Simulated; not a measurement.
Program: an electronic-structure code. Geometries: PBE0-D4/def2-TZVP. ΔE: electronic, gas phase. CCSD(T)/CBS adds triple-zeta CCSD(T) − MP2 to the extrapolated MP2 energy (def2 sets, frozen cores). This one scheme is used for every species. Functionals use def2-TZVPP. For Ga, Se outer-core shells are correlated without core-valence functions, which leaves a few kJ/mol of doubt a bond. Scalar relativity is left out up to krypton. Each species was taken in one conformer, which may not be the lowest. Close contacts that the SMILES don't draw, and that count in the energies: Ga···O 2.10 Å in `[CH3][Al]([OH])[Se][GaH2]`.

Consider the ligand exchange at the Al–C bond: `C[CH2][Al]([CH3])[OH]` + `[GaH2][SeH]` → `[CH3][Al]([OH])[Se][GaH2]` + `CC`.

```
       level  ΔE (kJ/mol)
   revPBE-D4       -163.6
CAM-B3LYP-D4       -169.1
       BHLYP       -173.2
MP2/def2-SVP       -194.7
```

What does CCSD(T)/CBS give? (An estimate is asked.)

Computed: -178.7 kJ/mol. The listed levels differ from it by 15.1, 9.6, 5.5, -16.0 kJ/mol.

What do rigid-rotor, harmonic-oscillator terms from PBE0-D4/def2-TZVP frequencies (298.15 K, 1 bar) make of the CCSD(T)/CBS value? (Estimate.)

The program gave: ΔZPE = +13.6 kJ/mol, ΔH = -166.0 kJ/mol, ΔS = -43 J/(mol·K), ΔG = -153.3 kJ/mol. Modes under 50 cm⁻¹ make the entropy rough.

Largest T1 diagnostic among the species: 0.012.

From r2SCAN to r2SCAN0 (25 % exact exchange), in def2-TZVPP and without D4, ΔE moves by −5.6 kJ/mol. Leaving LDA and LC-ωPBE aside and taking each functional with its dispersion term where it has one, the values, not all of them listed here, spread over 29.8 kJ/mol, from PBE-QIDH to BLYP-D4. LDA lies −13.5 kJ/mol from PBE without D4. At CCSD(T), def2-SVP lies −8.9 kJ/mol from the extrapolated value and def2-TZVPP −0.8 kJ/mol.

CCSD(T)/CBS has its own doubt, a few kJ/mol and more with outer-core shells, so smaller differences from it don't rank the levels.

Wall times of runs on species here (5 to 14 atoms): revPBE-D4/def2-TZVPP single point (4 runs), 0.6 to 7.5 s each on 2 to 4 threads, plus one NVIDIA H100 GPU for one of the runs; PBE0-D4/def2-TZVP vibrational analysis (4 runs), 20 s to 3.2 min each on 2 to 4 threads, plus one NVIDIA H100 GPU for one of the runs. The processor was AMD EPYC 7R13 (where recorded). Some hosts and some GPUs were shared, and the program was a development build.
